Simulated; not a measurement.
Results of a calculation; reference values are marked as such.
The neon ion Ne+, configuration [He] 2s2 2p5 (the NIST ground configuration).

Level of theory: non-relativistic Kohn-Sham, Wu-Cohen GGA, spin-polarised, spherical densities, point nucleus; open shells are filled with parallel spins first (a radial shooting solver on a logarithmic mesh with Libxc functionals).

Energy parts (hartree):
part                      energy
total                 -127.90199
kinetic                127.63128
electron-nucleus      -302.66913
Hartree                 58.80181
exchange-correlation   -11.66595

Orbitals (lengths in bohr, moments of r in powers of bohr; <r^-3> diverges for s and p1/2):
orbital  occ.  eigenvalue (hartree)  <r^-3>
1s up       1             -31.29567       -
1s down     1             -31.26005       -
2s up       1              -2.06738       -
2s down     1              -1.99433       -
2p up       3              -1.22046   13.00
2p down     2              -1.14606   12.66

The highest occupied level is 2p down at -31.186 eV. Summed over all electrons, <r^2> = 6.912 bohr^2, which gives a Langevin (diamagnetic) susceptibility term of -5.47 x 10^-6 cm^3/mol. Spin moment in Bohr magnetons: 1. The electron density at the nucleus is 622.7 e/bohr^3.

Run time: the calculation behind this took 0.11 s (wall time) on one thread of Arm Neoverse N1. The host was shared with other jobs, which can slow a run.
